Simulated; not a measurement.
Results of a calculation; reference values are marked as such.
Zr XIV, 27 electrons, occupied as [Ar] 3d9.

Level of theory: Dirac Kohn-Sham, PBEsol, spin-unpolarised, spherical densities, point nucleus; open shells are shared between the two j in proportion to 2j + 1; speed of light set to 171.295 atomic units (1.25 times the physical value, a model run) (a radial shooting solver on a logarithmic mesh with Libxc functionals).

Energy parts (hartree):
part                       energy
total                 -3512.68412
kinetic                3586.34242
electron-nucleus      -8142.95733
Hartree                1146.21284
exchange-correlation   -102.28205

Orbitals (lengths in bohr, moments of r in powers of bohr):
| orbital | occ. | eigenvalue (hartree) | <1/r> | <r^4> |
|---|---|---|---|---|
| 1s1/2 | 2 | -659.9982 | 40.58 | 9.150e-06 |
| 2s1/2 | 2 | -100.2064 | 9.167 | 0.001730 |
| 2p1/2 | 2 | -92.73760 | 9.148 | 0.001162 |
| 2p3/2 | 4 | -90.75249 | 8.898 | 0.001239 |
| 3s1/2 | 2 | -24.75561 | 3.175 | 0.08520 |
| 3p1/2 | 2 | -21.95889 | 3.083 | 0.08742 |
| 3p3/2 | 4 | -21.62737 | 3.024 | 0.09192 |
| 3d3/2 | 3.6 | -16.66357 | 2.852 | 0.08993 |
| 3d5/2 | 5.4 | -16.59924 | 2.837 | 0.09133 |

The highest occupied level is 3d5/2 at -451.69 eV. The density falls to 0.001 e/bohr^3 at r = 1.44 bohr.

The calculation behind this took 0.09 s (wall time) on one thread (processor not recorded).
